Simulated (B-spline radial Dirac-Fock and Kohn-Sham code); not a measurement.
Md⁴⁺: non-radiative channels of the N4 vacancy

System: Md⁴⁺, [Rn] 5f11.

Method: independent-particle rates on relativistic LDA orbitals of the hole state (multipoles up to L = 3, Coulomb Auger matrix elements, transition energies from Dirac-Fock). Computed with a B-spline atomic structure program. Kinetic energies are configuration averages from the vacuum level; the two-hole energies are estimated from single-hole states.

| transition | kinetic energy (eV) | width (meV) | share (%) |
| --- | --- | --- | --- |
| N4-N6O2 | – | 792 | 12.7 |
| N4-N6O3 | – | 890 | 14.3 |
| N4-N6O4 | – | 896 | 14.4 |
| N4-N6O5 | – | 930 | 14.9 |
| N4-N7O4 | – | 939 | 15.1 |
| N4-N6P1 | – | 180 | 2.9 |
| N4-N6P2 | – | 144 | 2.3 |
| N4-N6P3 | – | 136 | 2.2 |
| N4-O3O4 | 584.3 | 126 | 2.0 |
| N4-O4O5 | 728.0 | 164 | 2.6 |

A dash stands for an energy that rests on an unreliable hole state.

Coster-Kronig rates are the weakest part of this model and often come out 1.5 to 2.5 times too large. The listed channels hold 83 % of the non-radiative rate. Summed by principal shells, of 6.24 eV in all: NNO 77.3 %, NOO 13.9 %, NNP 7.8 %, NOP 1.0 %.
